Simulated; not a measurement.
Results of a calculation; reference values are marked as such.
Kinetic energies: the exact non-interacting value of the Kohn-Sham orbitals and orbital-free approximations, in hartree. Species: Li2+ 1s1; Ca2+ [Ar]. Code: a radial shooting solver on a logarithmic mesh with Libxc functionals. Model: non-relativistic Kohn-Sham, exchange-only LDA, spin-polarised, spherical densities, point nucleus. Every spin shell is full or empty, so the densities are truly spherical. Functionals are evaluated on that one density, not self-consistently.

| functional | Li2+ | Ca2+ |
|---|---|---|
| exact | 4.36812 | 673.550 |
| Thomas-Fermi | 3.9973 | 626.76 |
| TF + vW | 8.3655 | 1008.3 |
| TF + vW/9 | 4.4827 | 669.15 |
| TF + vW/5 | 4.8710 | 703.06 |
| LC94 | 4.4612 | 674.07 |
| Thakkar | 4.4701 | 672.10 |
| Pearson | 4.2617 | 664.05 |
| PG1 | 6.7734 | 824.60 |
| Ernzerhof | 4.6522 | 672.75 |

Of two timed runs behind this, the shorter took 0.05 s of wall time and the longer 0.12 s, on one thread (processor not recorded).
